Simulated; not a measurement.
C$_{4}$H$_{12}$GaN$_{2}$ (SMILES C[N](C)[Ga+][N](C)C), charge +1, singlet, at a GFN2-xTB geometry (such geometries of metal compounds can be far from the true shape); BLYP/STO-3G run with an electronic-structure code.

The input:
Input:
```yaml
crystal:
  periodic: [false, false, false]
  atoms:
    - {symbol: Ga, position_ang: [0.27343493, 0.03236448, 0.08160748]}
    - {symbol: N, position_ang: [-0.65787079, 1.86119598, 0.18652640]}
    - {symbol: C, position_ang: [-0.71651635, 2.57458547, -1.05897070]}
    - {symbol: C, position_ang: [-0.22157717, 2.68359095, 1.28181973]}
    - {symbol: H, position_ang: [-1.51506192, 3.32024513, -0.97884647]}
    - {symbol: H, position_ang: [0.20462786, 3.11933727, -1.30414239]}
    - {symbol: H, position_ang: [-0.97382913, 1.88688962, -1.86953912]}
    - {symbol: H, position_ang: [0.71321299, 3.22479701, 1.08548418]}
    - {symbol: H, position_ang: [-0.99357242, 3.43929163, 1.46131597]}
    - {symbol: H, position_ang: [-0.12146672, 2.07643193, 2.18659996]}
    - {symbol: N, position_ang: [-0.04805068, -1.94407077, -0.37881888]}
    - {symbol: C, position_ang: [-0.55150650, -2.73972113, 0.70598915]}
    - {symbol: C, position_ang: [1.04315308, -2.57171114, -1.07299602]}
    - {symbol: H, position_ang: [-1.01526015, -3.63438422, 0.27628162]}
    - {symbol: H, position_ang: [0.22413679, -3.08595619, 1.40166106]}
    - {symbol: H, position_ang: [-1.32222015, -2.18446644, 1.24803790]}
    - {symbol: H, position_ang: [1.85349610, -2.90874054, -0.41346612]}
    - {symbol: H, position_ang: [0.65209974, -3.46265504, -1.57558028]}
    - {symbol: H, position_ang: [1.43748614, -1.89443072, -1.83664406]}
basis:
  gaussian:
    orbitals: STO-3G
    symmetry_tolerance_ang: 0.01
hamiltonian:
  xc: blyp
total_charge: 1
```

Q: What does the program print? Leave out banner, timings and long lists.

A: 
```
Functional definition: BLYP
780 factors; integrals over basis functions are off by at most 8.7e-5 eV
mean field evaluation 1: about -57842.2093 eV, gradient 2.0e2 eV
mean field evaluation 2: about -58786.5686 eV, gradient 1.3e2 eV
mean field evaluation 4: about -58958.5624 eV, gradient 7.3e1 eV
mean field evaluation 8: about -58958.5623 eV, gradient 7.3e1 eV
mean field evaluation 16: about -58983.3852 eV, gradient 1.1e-1 eV
mean field evaluation 32: about -58844.6675 eV, gradient 1.2e2 eV
mean field evaluation 64: about -58982.1026 eV, gradient 6.6e0 eV
mean field -58983.38553770 eV, -2167.5994381359 hartree, gradient 2.1e-5 eV, S^2 0.000000; 2 other end points of the search recorded, 0 dependent functions left out
reference -58983.38591590 eV, -2167.5994520345 hartree; 40, 40 occupied and 20, 20 virtual orbitals, 780 factors
Total energy: -58983.38591590 eV, -2167.5994520345 hartree
```
